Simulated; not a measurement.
Results of a calculation; reference values are marked as such.
Sg III, 104 electrons, occupied as [Rn] 5f13 6d3 7s2 (not the ground configuration).

Code: a radial shooting solver on a logarithmic mesh with Libxc functionals. Model: Dirac Kohn-Sham, LDA (Slater exchange, Perdew-Wang correlation), spin-unpolarised, spherical densities, finite nucleus; open shells fill j = l - 1/2 first; Fermi nuclear charge, rms radius 5.97 fm (estimated from 0.836 A^(1/3) + 0.57 fm).

Energy parts (eV):
part                       energy
total                 -1108163.16
kinetic                1494063.43
electron-nucleus      -2985855.33
Hartree                 400174.55
exchange-correlation    -16545.81

Orbitals (lengths in bohr, moments of r in powers of bohr; r(90%) holds 90 % of the orbital's charge):
orbital,occ.,eigenvalue (eV),r(90%)
1s1/2,2,-165025.8,0.0206
2s1/2,2,-32676.87,0.0718
2p1/2,2,-31755.39,0.0611
2p3/2,4,-23793.38,0.0775
3s1/2,2,-8629.777,0.175
3p1/2,2,-8187.222,0.167
3p3/2,4,-6286.825,0.197
3d3/2,4,-5589.361,0.175
3d5/2,6,-5242.623,0.183
4s1/2,2,-2398.414,0.363
4p1/2,2,-2186.547,0.361
4p3/2,4,-1657.092,0.418
4d3/2,4,-1324.088,0.417
4d5/2,6,-1233.815,0.432
4f5/2,6,-795.0375,0.418
4f7/2,8,-769.1203,0.426
5s1/2,2,-601.9736,0.713
5p1/2,2,-510.4421,0.734
5p3/2,4,-364.9614,0.853
5d3/2,4,-231.0196,0.933
5d5/2,6,-209.8044,0.972
6s1/2,2,-113.9933,1.52
6p1/2,2,-83.7555,1.66
6p3/2,4,-57.1874,2.02
5f5/2,6,-56.7217,1.29
5f7/2,7,-52.8816,1.32
6d3/2,3,-23.9910,2.84
7s1/2,2,-23.3571,3.68
6d5/2,0,-21.9815,3.01

The highest occupied level is 7s1/2 at -23.357 eV. Summed over all electrons, <r^2> = 63.72 bohr^2, which gives a Langevin (diamagnetic) susceptibility term of -50.5 x 10^-6 cm^3/mol.

Timing: the run behind this needed 0.2 s on one thread (processor not recorded).
